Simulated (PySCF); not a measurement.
Isomers of C5H15PSi.

All values: PBE0/pcSseg-1 (PySCF) at GFN2-xTB geometries, gas phase, one conformer each.

Task: Rank by the highest IAO charge on any atom, highest value first.
A. `CP(C)[Si](C)(C)C`
B. `[CH3:1][C:2]([CH3:3])([CH3:4])[CH2:5][SiH2:6][PH2:7]` with C2–C5–Si6–P7 178°, C5–Si6–P7–H 77° and 170°
C. `[CH3:1][CH2:2][CH2:3][P:4]([CH3:5])[CH2:6][SiH3:7]` with C1–C2–C3–P4 174°, C2–C3–P4–C5 76°, C3–P4–C6–Si7 -176°

Result: A (+0.876 e), C (+0.601 e), B (+0.564 e).

Task: Rank by the lowest IAO charge on any atom, highest value first.
A. `[CH3:1][CH2:2][CH2:3][P:4]([CH3:5])[CH2:6][SiH3:7]` with C1–C2–C3–P4 174°, C2–C3–P4–C5 76°, C3–P4–C6–Si7 -176°
B. `[CH3:1][C:2]([CH3:3])([CH3:4])[CH2:5][SiH2:6][PH2:7]` with C2–C5–Si6–P7 178°, C5–Si6–P7–H 77° and 170°
C. `[CH3:1][SiH2:2][P:3]([CH3:4])[CH:5]([CH3:6])[CH3:7]` with C1–Si2–P3–C4 61°, Si2–P3–C5–C6 -170°

Result: B (-0.524 e), C (-0.705 e), A (-0.723 e).

All values together:

| SMILES | μ (D) | HOMO (eV) | LUMO (eV) | lowest IAO charge (e) | highest IAO charge (e) | lowest Hirshfeld charge (e) | highest Hirshfeld charge (e) |
| --- | --- | --- | --- | --- | --- | --- | --- |
| CP(C)[Si](C)(C)C | 1.37 | -6.27 | 0.85 | -0.713 (C) | +0.876 (Si) | -0.219 (C) | +0.352 (Si) |
| CC(C)(C)C[SiH2]P | 1.38 | -7.31 | 0.54 | -0.524 (C) | +0.564 (Si) | -0.154 (C) | +0.282 (Si) |
| CCCP(C)C[SiH3] | 1.45 | -6.53 | 0.76 | -0.723 (C) | +0.601 (Si) | -0.204 (C) | +0.306 (Si) |
| CC(C)P(C)C[SiH3] | 1.47 | -6.53 | 0.75 | -0.721 (C) | +0.601 (Si) | -0.204 (C) | +0.306 (Si) |
| C[SiH2]P(C)C(C)C | 1.18 | -6.47 | 0.40 | -0.705 (C) | +0.556 (Si) | -0.212 (C) | +0.277 (Si) |

Conformers: `[CH3:1][C:2]([CH3:3])([CH3:4])[CH2:5][SiH2:6][PH2:7]` with C2–C5–Si6–P7 178°, C5–Si6–P7–H 77° and 170°; `[CH3:1][CH2:2][CH2:3][P:4]([CH3:5])[CH2:6][SiH3:7]` with C1–C2–C3–P4 174°, C2–C3–P4–C5 76°, C3–P4–C6–Si7 -176°; `[CH3:1][CH:2]([CH3:3])[P:4]([CH3:5])[CH2:6][SiH3:7]` with C1–C2–P4–C5 -63°, C2–P4–C6–Si7 176°; `[CH3:1][SiH2:2][P:3]([CH3:4])[CH:5]([CH3:6])[CH3:7]` with C1–Si2–P3–C4 61°, Si2–P3–C5–C6 -170°.

Time and hardware: 5 timed runs behind this (PBE0/pcSseg-1 NMR shielding; inputs of 22 atoms) took 24 s to 2 min of wall time each (median 43 s), on one thread of AMD EPYC 9R45 or Arm Neoverse V1 (where recorded). Some hosts were shared with other jobs.
